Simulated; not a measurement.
C$_{3}$H$_{8}$Si, triplet, at the geometry of the source list (a higher spin typed on purpose: for a closed-shell molecule this is an excited state); WB97X/def2-SV(P).

Starting point, a job that works:

The input:
Input:
```yaml
crystal:
  periodic: [false, false, false]
  atoms:
    - {symbol: C, position_ang: [0.73080000, 0.28530000, 0.78140000]}
    - {symbol: C, position_ang: [0.81290000, -0.81900000, -0.29210000]}
    - {symbol: Si, position_ang: [-0.98180000, -0.45530000, -0.84250000]}
    - {symbol: C, position_ang: [-0.56640000, 0.99130000, 0.33690000]}
    - {symbol: H, position_ang: [1.60120000, 0.94110000, 0.80280000]}
    - {symbol: H, position_ang: [0.61410000, -0.14870000, 1.77440000]}
    - {symbol: H, position_ang: [1.56060000, -0.59170000, -1.05070000]}
    - {symbol: H, position_ang: [1.04610000, -1.80480000, 0.10510000]}
    - {symbol: H, position_ang: [-1.98680000, -1.39520000, -0.34160000]}
    - {symbol: H, position_ang: [-1.21750000, -0.14490000, -2.25260000]}
    - {symbol: H, position_ang: [-0.36160000, 1.93100000, -0.17410000]}
    - {symbol: H, position_ang: [-1.25170000, 1.21090000, 1.15310000]}
basis:
  gaussian:
    orbitals: def2-SV_P_.json
hamiltonian:
  xc: {name: wB97X}
magnetization: {spin_polarized: true, initial_magnetization: 2}
```
The basis file holds def2-SV(P) in the JSON format of the Basis Set Exchange.

It converges to -408.11558 Eh.

Edit:
```diff
 magnetization: {spin_polarized: true, initial_magnetization: 2}
+total_charge: 0.5
```

Problem. What happens when this is run?

Solution. The charge isn't a whole number. The program stops before any SCF cycle: `Error: invalid value for 'total_charge': a molecule in open space takes a whole number`.

Edit:
```diff
   xc: {name: wB97X}
-magnetization: {spin_polarized: true, initial_magnetization: 2}
+magnetization: {spin_polarized: true, initial_magnetization: 4}
```

Problem. What happens when this is run?

Solution. 4 unpaired electrons were typed, another state of the same parity. The run ends without an error, but with the wrong result: -407.82775 Eh against -408.11558 Eh for the correct input (180.6 kcal/mol). Signs: <S^2> 6.01 in place of 2.01.

Edit:
```diff
 magnetization: {spin_polarized: true, initial_magnetization: 2}
+accuracy: tight
```

Problem. Predict the outcome of the edited job.

Solution. accuracy has a value that isn't offered. The program stops before any SCF cycle: `Error: YAML parse error: error: line 22 column 1: unknown variant 'tight', expected one of low, medium, high`.

Edit:
```diff
 crystal:
-  periodic: [false, false, false]
+  periodic: [true, true, true]
   atoms:
```

Problem. What does the program do after this edit?

Solution. periodic was left true beside a Gaussian basis. The program stops before any SCF cycle: `Error: YAML parse error: error: line 2 column 3: crystal: missing field 'lattice' (a structure is typed as 'lattice' and 'atoms', a molecule's as 'atoms' in Å alone, or read from a run's directory, 'checkpoint')`.
